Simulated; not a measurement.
Reactions of `[NH2][Al]([NH2])[SiH2][SiH3]`.

Gas-phase electronic energies from the program, PBE0-D4/def2-TZVP geometries. CCSD(T)/CBS is the MP2 limit (def2-TZVPP, def2-QZVPP) plus CCSD(T) − MP2 in def2-TZVPP, frozen cores. This one scheme is used for every species. DFT in def2-TZVPP. def2 core potentials past Kr. For Ge, Te outer-core shells are correlated without core-valence functions, which leaves a few kJ/mol of doubt a bond. Scalar relativity is left out up to krypton. One conformer a species, not always the lowest.

```
                                                                                           reaction  CCSD(T)/CBS(def2) (kcal/mol)
                    `[NH2][Al]([NH2])[SiH2][SiH3]` + CH₄ → `[CH3][Al]([NH2])[NH2]` + `[SiH3][SiH3]`                           5.6
                         `[NH2][Al]([NH2])[SiH2][SiH3]` + H–F → `F[SiH2][SiH3]` + `[NH2][AlH][NH2]`                             ?
`[NH2][Al]([NH2])[SiH2][SiH3]` + `[NH2][AlH][OH]` → `[NH2][AlH][O][SiH2][SiH3]` + `[NH2][AlH][NH2]`                             ?
         `[NH2][Al]([NH2])[SiH2][SiH3]` + `BC(=C)O` → `BC(=C)[SiH2][SiH3]` + `[NH2][Al]([NH2])[OH]`                         -40.6
        `[NH2][Al]([NH2])[SiH2][SiH3]` + `COC(=N)O` → `C[O][Al]([NH2])[NH2]` + `N=C(O)[SiH2][SiH3]`                             ?
        `[NH2][Al]([NH2])[SiH2][SiH3]` + `CC[Te]C` → `C[Te][SiH2][SiH3]` + `C[CH2][Al]([NH2])[NH2]`                         -15.1
          `[NH2][Al]([NH2])[SiH2][SiH3]` + `C#COC=O` → `C#[C][Al]([NH2])[NH2]` + `O=CO[SiH2][SiH3]`                         -59.9
                    `[NH2][Al]([NH2])[SiH2][SiH3]` + NH₃ → `[NH2][Al]([NH2])[NH2]` + `[SiH3][SiH3]`                         -14.4
      `[NH2][Al]([NH2])[SiH2][SiH3]` + `[NH2][GeH3]` → `[SiH3][SiH2][NH][GeH3]` + `[NH2][AlH][NH2]`                          -8.0
```

Problem. Fill in the missing values. (An estimate is asked.)

Solution. The calculation gave: `[NH2][Al]([NH2])[SiH2][SiH3]` + H–F → `F[SiH2][SiH3]` + `[NH2][AlH][NH2]`: -23.5 kcal/mol; `[NH2][Al]([NH2])[SiH2][SiH3]` + `[NH2][AlH][OH]` → `[NH2][AlH][O][SiH2][SiH3]` + `[NH2][AlH][NH2]`: -20.4 kcal/mol; `[NH2][Al]([NH2])[SiH2][SiH3]` + `COC(=N)O` → `C[O][Al]([NH2])[NH2]` + `N=C(O)[SiH2][SiH3]`: -27.2 kcal/mol.

Largest T1 diagnostic: 0.016, for `C#COC=O`.

Wall-clock times of runs on species here (2 to 14 atoms): PBE0-D4/def2-TZVPP single point (25 runs), 0.15 to 15 s each on 2 to 4 threads; PBE0-D4/def2-TZVP relaxation (25 runs), 0.76 to 92 s each on 2 to 4 threads; MP2/def2-QZVPP single point (18 runs), 8.5 to 74 s each on 2 to 4 threads; CCSD(T)/def2-TZVPP single point (25 runs), 0.25 s to 17 min each on 2 to 4 threads, plus one NVIDIA H100 GPU for 2 of the runs. They ran on various AMD EPYC, Arm Neoverse and Intel Xeon processors (where recorded). Some hosts and some GPUs were shared, so the times are rough. The program was a development build.
